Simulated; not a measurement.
`CNC(F)(F)F` and `FB(F)C(F)(F)F` differ in one atom or group.

PBE0-D4/def2-TZVP geometries, multiplicity 1.

```csv
property,`CNC(F)(F)F`
size of the dipole moment (PBE/def2-TZVPP) / D,2.53
LUMO energy (B3LYP/def2-TZVPP) / eV,0.67
LUMO energy (ωB97M-V/def2-TZVPP) / eV,2.45
size of the dipole moment (B3LYP/def2-TZVPP) / D,2.65
HOMO–LUMO gap (PBE/def2-TZVPP) / eV,6.66
HOMO energy (ωB97M-V/def2-TZVPP) / eV,-10.42
```

Q: What does the change do to each property? (An estimate is asked.)

A: the program gave:
| property | `FB(F)C(F)(F)F` | shift |
| --- | --- | --- |
| size of the dipole moment (PBE/def2-TZVPP) / D | 0.84 | -1.69 |
| LUMO energy (B3LYP/def2-TZVPP) / eV | -1.49 | -2.16 |
| LUMO energy (ωB97M-V/def2-TZVPP) / eV | 0.98 | -1.47 |
| size of the dipole moment (B3LYP/def2-TZVPP) / D | 0.90 | -1.75 |
| HOMO–LUMO gap (PBE/def2-TZVPP) / eV | 6.59 | -0.07 |
| HOMO energy (ωB97M-V/def2-TZVPP) / eV | -13.05 | -2.63 |

With PBE0 the HOMO falls by 2.64 eV and the LUMO falls by 2.24 eV, so the gap widens by about 0.40 eV. PBE moves the HOMO by -2.36 eV and ωB97M-V by -2.63 eV. Dipoles are sizes alone; their direction can turn.

B3LYP here is the variant with VWN-RPA as its local correlation; programs differ in this.

Positive LUMOs are unbound, so they and the gaps depend on the basis.

Wall times of runs on species here (7 to 10 atoms): PBE0-D4/def2-TZVPP single point (2 runs), 1.9 to 4.1 s each; PBE0-D4/def2-TZVP vibrational analysis (2 runs), 85 s to 2.9 min each. They ran on 4 threads of Arm Neoverse V2 or Intel Xeon Platinum 8259CL. The hosts were shared, so the times are rough. The program was a development build.
